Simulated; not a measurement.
Reactions of C4H9N (`C=CNCC`).

Program: an electronic-structure code. Geometries: PBE0-D4/def2-TZVP. ΔE: electronic, gas phase. CCSD(T)/CBS is the MP2 limit (def2-TZVPP, def2-QZVPP) plus CCSD(T) − MP2 in def2-TZVPP, frozen cores. This one scheme is used for every species, atoms too. Functionals use def2-TZVPP. Open shells (•) are unrestricted, without spin–orbit coupling. Spin–orbit coupling would lower the free atoms: a little for C. Bonds to Zn are less sure, by a few kJ/mol each and by 10 to 20 or more in all where they break to atoms, as the def2 sets lack core-valence functions. Scalar relativity is left out up to krypton. One conformer a species, not always the lowest.

```json
{"reaction": "`C=CNCC` → 4 C• + 9 H• + N•", "CCSD(T)/CBS(def2) (kJ/mol)": "5520"}
{"reaction": "`C=CNCC` + `O[Si](Cl)(Cl)Cl` → `C=CO[Si](Cl)(Cl)Cl` + `CCN`", "CCSD(T)/CBS(def2) (kJ/mol)": "36"}
{"reaction": "`C=CNCC` + H–F → `C=CNCF` + CH₄", "CCSD(T)/CBS(def2) (kJ/mol)": "13"}
{"reaction": "`C=CNCC` + `[NH2][Zn][SH]` → `C[S][Zn][NH2]` + `C=CNC`", "CCSD(T)/CBS(def2) (kJ/mol)": "35"}
{"reaction": "`C=CNCC` → `C=CNC` + `[CH2]` (triplet)", "CCSD(T)/CBS(def2) (kJ/mol)": "444"}
{"reaction": "`C=CNCC` + `N[SiH2][AlH2]` → `C=CN[SiH2][AlH2]` + `CCN`", "CCSD(T)/CBS(def2) (kJ/mol)": "?"}
{"reaction": "`C=CNCC` → `CN1CCC1`", "CCSD(T)/CBS(def2) (kJ/mol)": "?"}
{"reaction": "`C=CNCC` → `CC(C)=CN`", "CCSD(T)/CBS(def2) (kJ/mol)": "?"}
{"reaction": "`C=CNCC` → `C1CCNC1`", "CCSD(T)/CBS(def2) (kJ/mol)": "-46"}
{"reaction": "`C=CNCC` → `CC1CCN1`", "CCSD(T)/CBS(def2) (kJ/mol)": "26"}
```

(1) Fill in the missing values. (Best estimate.)

Largest T1 diagnostic: 0.016, for `C=CN[SiH2][AlH2]`.

Results:

(1) Computed: `C=CNCC` + `N[SiH2][AlH2]` → `C=CN[SiH2][AlH2]` + `CCN`: -49.2 kJ/mol; `C=CNCC` → `CN1CCC1`: +50.2 kJ/mol; `C=CNCC` → `CC(C)=CN`: -35.4 kJ/mol.

Wall-clock times of runs on species here (2 to 14 atoms): PBE0-D4/def2-TZVPP single point (17 runs), 0.15 to 9.5 s each on 2 to 4 threads, plus one NVIDIA H100 GPU for 2 of the runs; PBE0-D4/def2-TZVP vibrational analysis (10 runs), 1.2 s to 6.2 min each on 2 to 4 threads. They ran on various AMD EPYC and Arm Neoverse processors (where recorded). Some hosts and some GPUs were shared with other jobs. The program was a development build.
